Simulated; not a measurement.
Results of a calculation; reference values are marked as such.
Np+, configuration [Rn] 5f4 6d1 7s1 (the NIST ground configuration). Level of theory: scalar-relativistic Kohn-Sham, SCAN, spin-polarised, spherical densities, finite nucleus; open shells are filled with parallel spins first (spin-orbit coupling, left out, can overturn this in heavy ions); meta-GGA in the generalised Kohn-Sham scheme; Fermi nuclear charge, rms radius 5.7436 fm (a radial shooting solver on a logarithmic mesh with Libxc functionals).

X-ray form factor f0, the Fourier transform of the density (f0(0) = 92):

sin(theta)/lambda (1/angstrom),f0 (electrons)
0.05,90.641
0.1,87.166
0.15,82.708
0.2,78.054
0.25,73.558
0.3,69.369
0.4,62.059
0.5,55.986
0.6,50.797
0.8,42.336
1,35.883
1.25,29.676
1.5,24.733
2,17.898

Time and hardware: the run behind this needed 0.39 s of wall time on one thread (processor not recorded).
